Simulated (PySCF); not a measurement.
Gas-phase reaction: GaH + 4 FO = GaF₃ + HF + 2 O₂

Computed with PySCF and rigid-rotor harmonic-oscillator thermochemistry at 1 bar. † marks an energy on the PBE0/def2-TZVP geometry and frequencies; other levels use their own. CCSD(T) freezes the core. Open shells (unrestricted): FO (multiplicity 2), O₂ (multiplicity 3); the rest are closed-shell singlets. Spin-orbit splitting is ignored; it lowers the true energy and changes the entropy of FO. Ga: all electrons, no relativistic terms. GaH: computed as isolated molecules; such fragments, hydroxides, amides, oligomers or adducts are transient or little studied in the gas. CCSD(T) isn't extrapolated to the basis-set limit.

| level | ΔH°(298 K), kJ |
|---|---|
| BLYP/def2-TZVP† | (withheld) |
| CCSD(T)/def2-SVP† | -1807 |
| CCSD(T)/def2-TZVPP† | (withheld) |
| HF/def2-TZVP† | (withheld) |
| PBE/def2-SVP | -1708 |
| PBE/def2-TZVP† | -1714 |
| r2SCAN/def2-TZVP† | (withheld) |
| LDA/def2-TZVP† | -1835 |
| ωB97M-V/def2-TZVP† | -1767 |

Q: Complete the blanks.

A: 
- BLYP/def2-TZVP†, ΔH°(298 K), kJ: -1671
- CCSD(T)/def2-TZVPP†, ΔH°(298 K), kJ: -1820
- HF/def2-TZVP†, ΔH°(298 K), kJ: -1687
- r2SCAN/def2-TZVP†, ΔH°(298 K), kJ: -1789
